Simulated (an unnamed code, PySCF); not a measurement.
Caution: the highest occupied level lies above zero, so the state may not be bound. Another site gives an ion 0.26 eV lower (`C=[C-]c1ccccc1`) at the level frozen-core CCSD(T)/aug-cc-pVDZ // B3LYP-D3(BJ)/def2-SVPD (unnamed code).

```xyz
15

C     -3.0111    -0.1012     1.1548
C     -2.0700     0.6025     0.4598
C     -0.6761     0.2561     0.1215
C     -0.0529    -0.9587     0.5028
C      1.2650    -1.2489     0.1632
C      2.0378    -0.3414    -0.5780
C      1.4484     0.8665    -0.9683
C      0.1265     1.1537    -0.6259
H     -2.5732    -1.0791     1.4803
H     -2.3348     1.6007     0.0589
H     -0.6427    -1.6740     1.0789
H      1.7032    -2.2000     0.4802
H      3.0723    -0.5717    -0.8429
H      2.0272     1.5930    -1.5466
H     -0.3196     2.1024    -0.9386
```

Charge -1, multiplicity 1.

Question: Give the Mulliken and meta-Löwdin atomic charges from TPSSh-D3(BJ)/def2-TZVPD // B3LYP-D3(BJ)/def2-SVPD in PySCF 2.14.0.

Answer: 
| atom | Mulliken (e) | meta-Löwdin (e) |
|---|---|---|
| C1 | -0.52 | -0.58 |
| C2 | -0.95 | -0.22 |
| C3 | 1.18 | 0.02 |
| C4 | -0.41 | -0.13 |
| C5 | -0.42 | -0.13 |
| C6 | -0.58 | -0.18 |
| C7 | -0.48 | -0.14 |
| C8 | -0.51 | -0.15 |
| H9 | 0.17 | 0.01 |
| H10 | 0.10 | 0.04 |
| H11 | 0.24 | 0.10 |
| H12 | 0.30 | 0.09 |
| H13 | 0.31 | 0.08 |
| H14 | 0.28 | 0.09 |
| H15 | 0.31 | 0.09 |
